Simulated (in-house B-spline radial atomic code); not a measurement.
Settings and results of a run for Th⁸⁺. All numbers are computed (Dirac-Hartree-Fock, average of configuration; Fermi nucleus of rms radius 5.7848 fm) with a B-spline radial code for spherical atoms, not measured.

Command:
```bash
python run_scf.py task.json out
```
Settings (nuclear radius in fm, mass in u):
```
Z                90
configuration    [Xe] 4f14 5d10 6s2 6p2
hamiltonian      dirac
method           hf
spin_polarised   False
nucleus          fermi
rms_radius       5.7848
atomic_mass      232.03805
speed_of_light   137.035999084
```

Output (hartree, bohr):
```
 radial grid: 67 intervals, B-splines of order 8, outer radius 22.069 bohr

 iter        energy (Eh)    residual
    1      -26481.732708    1.55e+00
    2      -26494.864703    3.76e-01
    3      -26496.456616    1.18e-01
    4      -26496.584594    4.10e-02
    5      -26496.602846    9.85e-03
    6      -26496.604024    2.99e-03
    7      -26496.604138    3.39e-04
    8      -26496.604139    2.75e-05
    9      -26496.604139    9.95e-07
   10      -26496.604139    9.14e-08

 total energy                    -26496.60414
 kinetic                           32026.4724
 electron-nucleus                 -67707.9125
 electron-electron                  9184.8359

 first-order corrections (not in the total)
   Gaunt                            38.7716
   retardation                      -4.0951
   frequency dependence             -0.8997
   self-energy                      30.8281
   Uehling                          -7.4329
   Wichmann-Kroll                    0.3858
   recoil                            0.0360

 orbital      occ     eigenvalue          <r>       <r^2>       <1/r>       <r^4>     <1/r^3>       r_max    small
 1s1/2      2.000     -4061.9794     0.014104 0.000278623     117.798 2.20476e-07           -    0.008454  1.21e-01
 2s1/2      2.000      -762.0756    0.0584459  0.00411723     29.6551 3.02393e-05           -     0.05018  2.84e-02
 2p1/2      2.000      -733.4252    0.0475266  0.00285725     29.5687 1.74946e-05           -     0.03607  2.85e-02
 2p3/2      4.000      -607.1106    0.0574417  0.00402197     22.2039 3.18401e-05     32550.5     0.04471  2.43e-02
 3s1/2      2.000      -196.6120     0.151922   0.0265743     10.8268  0.00107386           -      0.1414  9.73e-03
 3p1/2      2.000      -183.6373     0.143061   0.0239817     10.7224   0.0009188           -      0.1312  9.67e-03
 3p3/2      4.000      -154.3944     0.160868   0.0301021     8.78754  0.00142332     8025.06      0.1483  8.46e-03
 3d3/2      4.000      -133.8140     0.139134   0.0227258     8.67028 0.000912643     1416.99      0.1145  8.32e-03
 3d5/2      6.000      -127.8610     0.144433   0.0243627     8.27001  0.00103517     1106.36      0.1191  8.01e-03
 4s1/2      2.000       -53.6733     0.331267    0.123944     4.62167   0.0220144           -      0.3154  3.47e-03
 4p1/2      2.000       -47.8258     0.330344    0.124236     4.50985   0.0226375           -      0.3119  3.37e-03
 4p3/2      4.000       -40.1902     0.364837    0.151223     3.86766   0.0334124     2096.26      0.3447  2.94e-03
 4d3/2      4.000       -30.8024     0.363009    0.151874     3.67949   0.0356637     346.277      0.3334  2.73e-03
 4d5/2      6.000       -29.3791     0.373692    0.160702     3.54003   0.0398155     263.778      0.3432  2.61e-03
 5s1/2      2.000       -14.9862     0.701035    0.548542     2.00929    0.421238           -      0.6625  1.05e-03
 5p1/2      2.000       -12.6592     0.732324    0.601267     1.89832    0.515757           -      0.6841  9.66e-04
 5p3/2      4.000       -10.9053      0.80548    0.726669      1.6716    0.751957     461.971       0.752  8.28e-04
 4f5/2      6.000       -17.0127     0.366595     0.15764     3.25071    0.044687     63.3386      0.2948  2.25e-03
 4f7/2      8.000       -16.6544     0.371955    0.162129      3.1984   0.0471556     59.5105      0.2992  2.20e-03
 5d3/2      4.000        -7.3595     0.900104    0.915856     1.46456     1.24422     63.6357      0.8164  6.62e-04
 5d5/2      6.000        -7.0939     0.926696    0.970059     1.41343     1.39345     47.7631      0.8402  6.27e-04
 6s1/2      2.000        -5.0779      1.45866     2.35894    0.913457     7.63121           -       1.384  3.03e-04
 6p1/2      0.667        -4.3813      1.57235     2.74429    0.841476     10.3756           -       1.487  2.65e-04
 6p3/2      1.333        -3.9922      1.70943     3.23767    0.759752     14.3325     104.453       1.625  2.29e-04

 Slater integrals (Eh)
   F0(6s1/2,6s1/2)               0.615167
   F0(6s1/2,6p1/2)               0.591187
   G1(6s1/2,6p1/2)               0.409800
   F0(6s1/2,6p3/2)               0.562256
   G1(6s1/2,6p3/2)               0.350078
   F0(6p1/2,6p1/2)               0.570704
   F0(6p1/2,6p3/2)               0.545615
   G2(6p1/2,6p3/2)               0.289748
   F0(6p3/2,6p3/2)               0.524928
   F2(6p3/2,6p3/2)               0.291142
```


For the Dirac Hamiltonian the kinetic term is c α·p + (β - 1)c².

A run of the calculation behind this took 1.4 s on one thread (processor not recorded).
